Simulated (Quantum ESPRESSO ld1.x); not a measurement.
ld1.x (Quantum ESPRESSO 7.5) input

```
 &input
    zed=93.0,
    iswitch=1,
    rel=1,
    lsd=1,
    dft='PZ',
    config='[Rn] 5f3 7f1',
    verbosity='high',
    prefix='ld1',
    max_out_wfc=37,
    file_charge='ld1.rho',
 /
```

It prints:

```
     Program LD1 v.7.5 starts

     --------------------------- All-electron run ----------------------------

     scalar relativistic calculation

     atomic number is 93.00
     dft =PZ   lsd =1 sic =0 latt =0  beta=0.20 tr2=1.0E-14
     Exchange-correlation= PZ
                           (   1   1   0   0   0   0   0)
     mesh =2143 r(mesh) =  99.82319 a.u. xmin = -8.00 dx = 0.00800
     1 Ry =  13.60569312 eV, c = 137.03599908

     n l     nl                  e(Ry)          e(Ha)          e(eV)
     1 0     1S 1( 1.00)   -8759.345315378   -4379.672657689-119176.9643194
     2 0     2S 1( 1.00)   -1646.816384453    -823.408192227 -22406.0783568
     2 1     2P 1( 3.00)   -1362.873111236    -681.436555618 -18542.8333171
     3 0     3S 1( 1.00)    -419.274510402    -209.637255201  -5704.5203228
     3 1     3P 1( 3.00)    -340.726368951    -170.363184475  -4635.8184149
     4 0     4S 1( 1.00)    -109.477989887     -54.738994943  -1489.5239341
     4 1     4P 1( 3.00)     -83.841299102     -41.920649551  -1140.7189866
     3 2     3D 1( 5.00)    -273.891224078    -136.945612039  -3726.4799439
     5 0     5S 1( 1.00)     -26.582343059     -13.291171530   -361.6712022
     5 1     5P 1( 3.00)     -18.586609701      -9.293304851   -252.8837078
     4 2     4D 1( 5.00)     -58.512438727     -29.256219363   -796.1022852
     6 0     6S 1( 1.00)      -6.157008507      -3.078504253    -83.7703683
     5 2     5D 1( 5.00)     -10.297257936      -5.148628968   -140.1013315
     4 3     4F 1( 7.00)     -31.792885521     -15.896442760   -432.5642439
     6 1     6P 1( 3.00)      -4.126302996      -2.063151498    -56.1412123
     5 3     5F 1( 3.00)      -2.809464511      -1.404732256    -38.2247120
     7 3     7F 1( 1.00)      -0.580042532      -0.290021266     -7.8918807
     1 0     1S 2( 1.00)   -8759.345458093   -4379.672729046-119176.9662611
     2 0     2S 2( 1.00)   -1646.815201514    -823.407600757 -22406.0622621
     2 1     2P 2( 3.00)   -1362.872058714    -681.436029357 -18542.8189968
     3 0     3S 2( 1.00)    -419.251645952    -209.625822976  -5704.2092361
     3 1     3P 2( 3.00)    -340.702764237    -170.351382119  -4635.4972564
     4 0     4S 2( 1.00)    -109.460829749     -54.730414875  -1489.2904586
     4 1     4P 2( 3.00)     -83.825485621     -41.912742811  -1140.5038333
     3 2     3D 2( 5.00)    -273.872232870    -136.936116435  -3726.2215553
     5 0     5S 2( 1.00)     -26.504271422     -13.252135711   -360.6089834
     5 1     5P 2( 3.00)     -18.487431133      -9.243715566   -251.5343146
     4 2     4D 2( 5.00)     -58.495160150     -29.247580075   -795.8671982
     6 0     6S 2( 1.00)      -6.040178889      -3.020089444    -82.1808204
     5 2     5D 2( 5.00)     -10.177967717      -5.088983858   -138.4783054
     4 3     4F 2( 7.00)     -31.768541415     -15.884270707   -432.2330255
     6 1     6P 2( 3.00)      -4.034511761      -2.017255881    -54.8923289
     5 3     5F 2( 0.00)      -2.687887824      -1.343943912    -36.5705769
     7 3     7F 2( 0.00)      -0.541711885      -0.270855942     -7.3703657

     final scf error:  4.0E-15 reached in  30 iterations

     Etot =  -57501.541558 Ry,  -28750.770779 Ha, -782348.328534 eV
     Total magnetization:    4.00 Bohr mag.

     Ekin =   68021.973502 Ry,   34010.986751 Ha,  925486.097085 eV
     Encl = -145723.583767 Ry,  -72861.791883 Ha,-1982670.361514 eV
     Eh   =   21131.860891 Ry,   10565.930445 Ha,  287513.614396 eV
     Exc  =    -931.792183 Ry,    -465.896092 Ha,  -12677.678501 eV

     normalization and overlap integrals

     s(1S/1S) =  1.000000  <r> =   0.0134  <r2> =    0.0003  r(max) =   0.0079
     s(1S/2S) = -0.055691
     s(1S/3S) = -0.024320
     s(1S/4S) = -0.012380
     s(1S/5S) = -0.006260
     s(1S/6S) = -0.002884
     s(2S/2S) =  1.000000  <r> =   0.0564  <r2> =    0.0038  r(max) =   0.0476
     s(2S/3S) = -0.016057
     s(2S/4S) = -0.007768
     s(2S/5S) = -0.003881
     s(2S/6S) = -0.001783
     s(2P/2P) =  1.000000  <r> =   0.0527  <r2> =    0.0034  r(max) =   0.0406
     s(2P/3P) = -0.012050
     s(2P/4P) = -0.005560
     s(2P/5P) = -0.002661
     s(2P/6P) = -0.001127
     s(3S/3S) =  1.000000  <r> =   0.1455  <r2> =    0.0243  r(max) =   0.1347
     s(3S/4S) = -0.005779
     s(3S/5S) = -0.002772
     s(3S/6S) = -0.001262
     s(3P/3P) =  1.000000  <r> =   0.1500  <r2> =    0.0261  r(max) =   0.1380
     s(3P/4P) = -0.004729
     s(3P/5P) = -0.002173
     s(3P/6P) = -0.000913
     s(4S/4S) =  1.000000  <r> =   0.3147  <r2> =    0.1117  r(max) =   0.2998
     s(4S/5S) = -0.002034
     s(4S/6S) = -0.000901
     s(4P/4P) =  1.000000  <r> =   0.3397  <r2> =    0.1310  r(max) =   0.3196
     s(4P/5P) = -0.001631
     s(4P/6P) = -0.000668
     s(3D/3D) =  1.000000  <r> =   0.1365  <r2> =    0.0218  r(max) =   0.1121
     s(3D/4D) = -0.003478
     s(3D/5D) = -0.001419
     s(5S/5S) =  1.000000  <r> =   0.6521  <r2> =    0.4753  r(max) =   0.6209
     s(5S/6S) = -0.000600
     s(5P/5P) =  1.000000  <r> =   0.7349  <r2> =    0.6060  r(max) =   0.6889
     s(5P/6P) = -0.000437
     s(4D/4D) =  1.000000  <r> =   0.3522  <r2> =    0.1427  r(max) =   0.3248
     s(4D/5D) = -0.001190
     s(6S/6S) =  1.000000  <r> =   1.4057  <r2> =    2.2005  r(max) =   1.3066
     s(5D/5D) =  1.000000  <r> =   0.8591  <r2> =    0.8373  r(max) =   0.7768
     s(4F/4F) =  1.000000  <r> =   0.3474  <r2> =    0.1411  r(max) =   0.2790
     s(4F/5F) = -0.000612
     s(4F/7F) = -0.000122
     s(6P/6P) =  1.000000  <r> =   1.6915  <r2> =    3.1952  r(max) =   1.5456
     s(5F/5F) =  1.000000  <r> =   1.2707  <r2> =    1.9192  r(max) =   1.0034
     s(5F/7F) = -0.000065
     s(7F/7F) =  1.000000  <r> =   7.8165  <r2> =   68.9308  r(max) =   8.1613
     s(1S/1S) =  1.000000  <r> =   0.0134  <r2> =    0.0003  r(max) =   0.0079
     s(1S/2S) = -0.055691
     s(1S/3S) = -0.024320
     s(1S/4S) = -0.012379
     s(1S/5S) = -0.006271
     s(1S/6S) = -0.002866
     s(2S/2S) =  1.000000  <r> =   0.0564  <r2> =    0.0038  r(max) =   0.0476
     s(2S/3S) = -0.016057
     s(2S/4S) = -0.007768
     s(2S/5S) = -0.003888
     s(2S/6S) = -0.001772
     s(2P/2P) =  1.000000  <r> =   0.0527  <r2> =    0.0034  r(max) =   0.0406
     s(2P/3P) = -0.012050
     s(2P/4P) = -0.005560
     s(2P/5P) = -0.002667
     s(2P/6P) = -0.001114
     s(3S/3S) =  1.000000  <r> =   0.1455  <r2> =    0.0242  r(max) =   0.1347
     s(3S/4S) = -0.005779
     s(3S/5S) = -0.002777
     s(3S/6S) = -0.001254
     s(3P/3P) =  1.000000  <r> =   0.1500  <r2> =    0.0261  r(max) =   0.1380
     s(3P/4P) = -0.004729
     s(3P/5P) = -0.002178
     s(3P/6P) = -0.000902
     s(4S/4S) =  1.000000  <r> =   0.3147  <r2> =    0.1117  r(max) =   0.2998
     s(4S/5S) = -0.002037
     s(4S/6S) = -0.000895
     s(4P/4P) =  1.000000  <r> =   0.3397  <r2> =    0.1309  r(max) =   0.3196
     s(4P/5P) = -0.001635
     s(4P/6P) = -0.000660
     s(3D/3D) =  1.000000  <r> =   0.1365  <r2> =    0.0218  r(max) =   0.1121
     s(3D/4D) = -0.003478
     s(3D/5D) = -0.001423
     s(5S/5S) =  1.000000  <r> =   0.6514  <r2> =    0.4741  r(max) =   0.6209
     s(5S/6S) = -0.000598
     s(5P/5P) =  1.000000  <r> =   0.7339  <r2> =    0.6043  r(max) =   0.6889
     s(5P/6P) = -0.000433
     s(4D/4D) =  1.000000  <r> =   0.3522  <r2> =    0.1426  r(max) =   0.3248
     s(4D/5D) = -0.001193
     s(6S/6S) =  1.000000  <r> =   1.4113  <r2> =    2.2186  r(max) =   1.3066
     s(5D/5D) =  1.000000  <r> =   0.8578  <r2> =    0.8351  r(max) =   0.7768
     s(4F/4F) =  1.000000  <r> =   0.3473  <r2> =    0.1410  r(max) =   0.2790
     s(4F/5F) = -0.000608
     s(4F/7F) = -0.000119
     s(6P/6P) =  1.000000  <r> =   1.7028  <r2> =    3.2381  r(max) =   1.5456
     s(5F/5F) =  1.000000  <r> =   1.2825  <r2> =    1.9618  r(max) =   1.0034
     s(5F/7F) = -0.000063
     s(7F/7F) =  1.000000  <r> =   8.0281  <r2> =   72.6521  r(max) =   8.2929

     ------------------------ End of All-electron run ------------------------
```

Run on one thread of a shared host, so times are rough (Intel(R) Xeon(R) Processor @ 2.60GHz): 1 s of CPU time, 1.1 s wall, 30 iterations on 2143 mesh points.
